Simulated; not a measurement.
The aim was a calculation of C2H6AlCl, charge -1, doublet, at a GFN2-xTB geometry (such geometries of metal compounds can be far from the true shape) (a state made from the parent by changing its charge; the spin is typed, not shown lowest) (a gas-phase anion, which may not be bound at this level) with unrestricted HF/STO-3G.

The input:
Input:
```yaml
crystal:
  periodic: [false, false, false]
  atoms:
    - {symbol: Al, position_ang: [0.36695933, 0.42865496, 0.48164830]}
    - {symbol: C, position_ang: [1.95692773, -0.65701044, -0.32656185]}
    - {symbol: H, position_ang: [1.69918177, -1.63745946, -0.75295763]}
    - {symbol: H, position_ang: [2.72486752, -0.85434747, 0.43432235]}
    - {symbol: H, position_ang: [2.46903929, -0.10900111, -1.13062786]}
    - {symbol: C, position_ang: [-0.55205430, -0.90172387, 1.80277609]}
    - {symbol: H, position_ang: [-0.81963055, -1.88313168, 1.38472315]}
    - {symbol: H, position_ang: [-1.48285509, -0.49444891, 2.22328960]}
    - {symbol: H, position_ang: [0.09686377, -1.11066967, 2.66467236]}
    - {symbol: Cl, position_ang: [-1.05218698, 0.58052645, -1.17306678]}
basis:
  gaussian:
    orbitals: STO-3G
hamiltonian:
  xc: hf
total_charge: -1
```

The log (banner, timings and long lists left out):

```
Functional definition: HF
408 factors; integrals over basis functions are off by at most 5.0e-5 eV
mean field evaluation 1: about -21001.5557 eV, gradient 1.3e1 eV
mean field evaluation 2: about -21001.6634 eV, gradient 1.3e1 eV
mean field evaluation 4: about -21003.2115 eV, gradient 4.6e-1 eV
mean field evaluation 8: about -21003.2119 eV, gradient 8.8e-6 eV
mean field -21003.21190187 eV, -771.8538009055 hartree, gradient 2.8e-5 eV, S^2 0.750000; 0 other end points of the search recorded, 0 dependent functions left out
reference -21003.21190187 eV, -771.8538009055 hartree; 25, 24 occupied and 9, 10 virtual orbitals, 408 factors
Total energy: -21003.21190187 eV, -771.8538009055 hartree
```

### Question
Why isn't this the intended calculation, and what should change?

### Answer
The magnetization block was left out for an open shell. The run ends without an error, but with the result of another method (restricted open-shell): -771.85380 Eh against -771.85415 Eh for the intended unrestricted run (0.219 kcal/mol). Mend: spin_polarized with the unpaired electrons.
```diff
 total_charge: -1
+magnetization: {spin_polarized: true, initial_magnetization: 1}
```
